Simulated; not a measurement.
Calculated with an electronic-structure code (gas phase, PBE0-D4/def2-TZVP geometries, no zero-point term in ΔE). CCSD(T)/CBS adds triple-zeta CCSD(T) − MP2 to the extrapolated MP2 energy (def2 sets, frozen cores). Functionals use def2-TZVPP. B3LYP here is the variant with VWN-RPA as its local correlation; programs differ in this. For Ga outer-core shells are correlated without core-valence functions, which leaves a few kJ/mol of doubt a bond. Scalar relativity is left out up to krypton. One conformer a species, not always the lowest.

`C[CH2][Ga]([OH])[OH]` + `C#C[SiH3]` → `C#C[SiH2]CC` + `[OH][GaH][OH]`  (formal exchange of groups at a C–Ga bond)

`C[CH2][Ga]([OH])[OH]`:

Z-matrix (Å, degrees):
```
C
C 1 1.524
H 1 1.092 2 111.8
H 1 1.094 2 111.1 3 -120.2
H 1 1.092 2 111.8 3 119.7
Ga 2 1.952 1 114.5 3 -59.9
H 2 1.094 1 111.2 3 178.7
H 2 1.094 1 111.2 3 61.5
O 6 1.792 2 121.9 1 179.7
O 6 1.793 2 120.6 1 -0.3
H 9 0.959 6 115.3 2 180.0
H 10 0.959 6 115.4 2 -180.0
```

`C#C[SiH3]`:

Cartesian coordinates in Å:
```
C -1.654 -0.917 0.517
C -0.637 -0.353 0.199
Si 0.901 0.500 -0.282
H -2.554 -1.416 0.798
H 1.964 0.187 0.704
H 1.318 0.037 -1.628
H 0.662 1.963 -0.310
```

`C#C[SiH2]CC`:

Cartesian coordinates in Å:
```
C -2.455 0.500 -1.481
C -1.759 -0.105 -0.702
Si -0.677 -0.987 0.481
C 0.760 0.109 0.967
C 1.626 0.541 -0.212
H -3.073 1.029 -2.169
H -1.492 -1.362 1.666
H -0.193 -2.227 -0.182
H 1.357 -0.438 1.706
H 0.355 0.982 1.488
H 2.061 -0.321 -0.724
H 1.041 1.097 -0.949
H 2.449 1.182 0.111
```

`[OH][GaH][OH]`:

Cartesian coordinates in Å:
```
O -0.070 1.018 -0.990
Ga -0.256 -0.430 0.039
O 0.822 -0.406 1.451
H -0.636 1.041 -1.763
H -1.229 -1.604 -0.221
H 1.369 0.382 1.484
```

| level | ΔE (kJ/mol) | difference from CCSD(T)/CBS |
| --- | --- | --- |
| PBE-D4 | -12.7 | -5.6 |
| r2SCAN-D4 | -14.8 | -7.7 |
| PBE0-D4 | -14.3 | -7.2 |
| B3LYP-D4 | -11.4 | -4.3 |
| ωB97X-V | -14.2 | -7.1 |
| ωB97M-V | -15.5 | -8.4 |
| B2PLYP | -10.1 | -3.0 |
| PBE | -11.2 | -4.1 |
| r2SCAN | -14.3 | -7.2 |
| PBE0 | -13.0 | -5.9 |
| B3LYP | -9.1 | -2.0 |
| HF/def2-TZVPP | -13.1 | -6.0 |
| MP2/def2-TZVPP | -10.6 | -3.5 |
| SCS-MP2/def2-TZVPP | -9.9 | -2.8 |
| CCSD/def2-TZVPP | -10.1 | -3.0 |
| CCSD(T)/def2-TZVPP | -10.1 | -3.0 |
| HF/def2-QZVPP | -14.4 | -7.3 |
| MP2/def2-QZVPP | -9.3 | -2.2 |
| SCS-MP2/def2-QZVPP | -9.1 | -2.0 |
| HF/CBS(def2) | -14.6 | -7.5 |
| MP2/CBS(def2) | -7.6 | -0.5 |
| CCSD/CBS(def2) | -7.2 | -0.1 |
| CCSD(T)/CBS | -7.1 | 0 |

Largest T1 diagnostic among the species: 0.015.

CCSD(T)/CBS has its own doubt, a few kJ/mol and more with outer-core shells, so smaller differences from it don't rank the levels.

Wall times of runs on species here (6 to 13 atoms): PBE-D4/def2-TZVPP single point (4 runs), 0.85 to 2.7 s each; B97M-V/def2-TZVPP single point (3 runs), 2.4 to 11 s each; r2SCAN-D4/def2-TZVPP single point (4 runs), 1.5 to 5.5 s each; wB97M-V/def2-TZVPP single point (4 runs), 3.2 to 13 s each; PBE0-D4/def2-TZVP relaxation (4 runs), 4.9 s to 2.7 min each; CCSD(T)/def2-TZVPP single point (4 runs), 6.5 s to 5.3 min each. They ran on 2 to 4 threads of Arm Neoverse V1 or Arm Neoverse V2 (where recorded). Some hosts were shared, so the times are rough. The program was a development build.
